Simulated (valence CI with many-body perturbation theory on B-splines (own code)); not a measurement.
# Energy levels of Cm55+

Calculated by configuration interaction combined with many-body perturbation theory (CI+MBPT): five valence electrons over a frozen Dirac-Fock core [Kr], a basis of 7 s, 7 p, 8 d, 6 f, 4 g, 1 h functions for each j, with the one-electron correlation potential Σ1, the two-electron term Σ2, the three-electron term Σ3, Breit, model QED; selected CI, second order for the rest, scaled by the run's own slope (own B-spline code, finite nucleus).

No measured spectrum was set against this ion. As an estimate, large intervals hold to a few tenths of a per cent, small ones and those within an open d or f shell to about a per cent. Among the levels kept, up to 350 cm⁻¹ of a level comes from second order outside the variational space, and about a tenth of that is noise between levels of different J, which matters for small intervals. The list stops below the first excitations out of the core. Only levels of the ground parity were solved; by the run's estimate the other parity begins above the list, which can be wrong where configurations are misplaced.

Levels 1 to 27 of 27, with energies above the lowest level, (4d3/2^4 4d5/2) J=5/2. "Leading %" is the weight of the configuration and term that name the level; weights of strongly mixed levels are sums over their largest components and can fall short, so below about 35 % the name and the second component can differ from the true leading terms, or belong to a minority configuration. In the jj column 3d3/2^4 stands for four electrons in 3d with j = 3/2. Lifetimes count E1, E2, E3, M1 and M2 decay at the calculated energies, and are blank where another channel may lead or the interval is too uncertain; long ones can be off by a factor of two.

| No. | Configuration | Term | J | E (eV) | Leading % | Second component | Lifetime | Leading jj |
| --- | --- | --- | --- | --- | --- | --- | --- | --- |
| 1 | 4d5 | 2D | 5/2 | 0.00 | 27 | 22 % 4d5 4P |  | 4d3/2^4 4d5/2 (99 %) |
| 2 | 4d5 | 6S | 5/2 | 63.81 | 30 | 23 % 4d5 4P | 247 ns | 4d3/2^3 4d5/2^2 (98 %) |
| 3 | 4d5 | 4G | 7/2 | 70.19 | 29 | 25 % 4d5 2F | 554 ns | 4d3/2^3 4d5/2^2 (100 %) |
| 4 | 4d5 | 4D | 3/2 | 71.20 | 37 | 26 % 4d5 4P | 268 ns | 4d3/2^3 4d5/2^2 (99 %) |
| 5 | 4d5 | 2H | 11/2 | 71.50 | 47 | 28 % 4d5 4G |  | 4d3/2^3 4d5/2^2 (99 %) |
| 6 | 4d5 | 2G | 9/2 | 74.34 | 36 | 23 % 4d5 4F | 418 μs | 4d3/2^3 4d5/2^2 (99 %) |
| 7 | 4d5 | 2D | 5/2 | 76.50 | 40 | 22 % 4d5 2F | 18.6 μs | 4d3/2^3 4d5/2^2 (98 %) |
| 8 | 4d5 | 2F | 7/2 | 78.70 | 40 | 37 % 4d5 2G | 13.0 μs | 4d3/2^3 4d5/2^2 (99 %) |
| 9 | 4d5 | 2S | 1/2 | 79.03 | 36 | 33 % 4d5 4P | 94.6 μs | 4d3/2^3 4d5/2^2 (97 %) |
| 10 | 4d5 | 2D | 3/2 | 89.20 | 66 | 16 % 4d5 4F | 4.15 μs | 4d3/2^3 4d5/2^2 (97 %) |
| 11 | 4d5 | 6S | 5/2 | 133.20 | 39 | 25 % 4d5 4G | 132 ns | 4d3/2^2 4d5/2^3 (98 %) |
| 12 | 4d5 | 4D | 7/2 | 138.43 | 52 | 43 % 4d5 4G | 226 ns | 4d3/2^2 4d5/2^3 (100 %) |
| 13 | 4d5 | 4G | 11/2 | 139.17 | 51 | 48 % 4d5 2I | 338 ns | 4d3/2^2 4d5/2^3 (100 %) |
| 14 | 4d5 | 4G | 9/2 | 140.02 | 65 | 34 % 4d5 2G | 338 ns | 4d3/2^2 4d5/2^3 (99 %) |
| 15 | 4d5 | 4D | 1/2 | 142.35 | 79 | 19 % 4d5 2S | 180 ns | 4d3/2^2 4d5/2^3 (99 %) |
| 16 | 4d5 | 2I | 13/2 | 142.50 | 100 |  | 1.72 μs | 4d3/2^2 4d5/2^3 (100 %) |
| 17 | 4d5 | 4P | 3/2 | 143.48 | 54 | 36 % 4d5 4F | 142 ns | 4d3/2^2 4d5/2^3 (99 %) |
| 18 | 4d5 | 2F | 5/2 | 143.90 | 42 | 33 % 4d5 4D | 247 ns | 4d3/2^2 4d5/2^3 (99 %) |
| 19 | 4d5 | 2H | 9/2 | 147.32 | 52 | 47 % 4d5 4F | 226 ns | 4d3/2^2 4d5/2^3 (100 %) |
| 20 | 4d5 | 2G | 7/2 | 148.48 | 61 | 36 % 4d5 2F | 699 ns | 4d3/2^2 4d5/2^3 (100 %) |
| 21 | 4d5 | 2D | 3/2 | 149.30 | 81 | 18 % 4d5 4D | 535 ns | 4d3/2^2 4d5/2^3 (97 %) |
| 22 | 4d5 | 4F | 5/2 | 149.31 | 66 | 26 % 4d5 2D | 205 ns | 4d3/2^2 4d5/2^3 (99 %) |
| 23 | 4d5 | 4P | 1/2 | 152.90 | 50 | 44 % 4d5 2P | 297 ns | 4d3/2^2 4d5/2^3 (96 %) |
| 24 | 4d5 | 2G | 7/2 | 153.39 | 49 | 31 % 4d5 2F | 429 ns | 4d3/2^2 4d5/2^3 (99 %) |
| 25 | 4d5 | 2G | 9/2 | 158.16 | 81 | 10 % 4d5 2H | 792 ns | 4d3/2^2 4d5/2^3 (99 %) |
| 26 | 4d5 | 2P | 3/2 | 165.84 | 74 | 23 % 4d5 2D | 762 ns | 4d3/2^2 4d5/2^3 (99 %) |
| 27 | 4d5 | 2D | 5/2 | 168.65 | 82 | 9 % 4d5 2F | 496 ns | 4d3/2^2 4d5/2^3 (98 %) |

The ionisation energy to 4d4 3P_0 of the next ion comes out as 3361.6 eV (NIST: 3360 ± 5 eV (theoretical)). All 27 levels together are meant to be complete up to 197.51 eV.

Run time: the run behind this took 1.7 min of wall time on one thread of Arm Neoverse V1. The host was shared with other jobs, which can slow a run.
